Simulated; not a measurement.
Ac+, 88 electrons, occupied as [Rn] 7s2. Calculated with a radial shooting solver on a logarithmic mesh with Libxc functionals: Dirac Kohn-Sham, PBEsol, spin-unpolarised, spherical densities, point nucleus.

Unscreened Slater integrals over Kohn-Sham orbitals (hartree). Large and small components are both included.

F0(7s1/2,7s1/2): 0.22931
F0(7s1/2,6p3/2): 0.27651
G1(7s1/2,6p3/2): 0.033657
F0(7s1/2,6p1/2): 0.28100
G1(7s1/2,6p1/2): 0.021456
F0(7s1/2,6s1/2): 0.28484
G0(7s1/2,6s1/2): 0.012708
F0(6p3/2,6p3/2): 0.44426
F2(6p3/2,6p3/2): 0.24285
F0(6p3/2,6p1/2): 0.46915
G2(6p3/2,6p1/2): 0.24454
F0(6p3/2,6s1/2): 0.49021
G1(6p3/2,6s1/2): 0.29228
F0(6p1/2,6p1/2): 0.50075
F0(6p1/2,6s1/2): 0.52833
G1(6p1/2,6s1/2): 0.36107
F0(6s1/2,6s1/2): 0.56258

Timing: the calculation behind this took 0.19 s of wall time on one thread (processor not recorded).
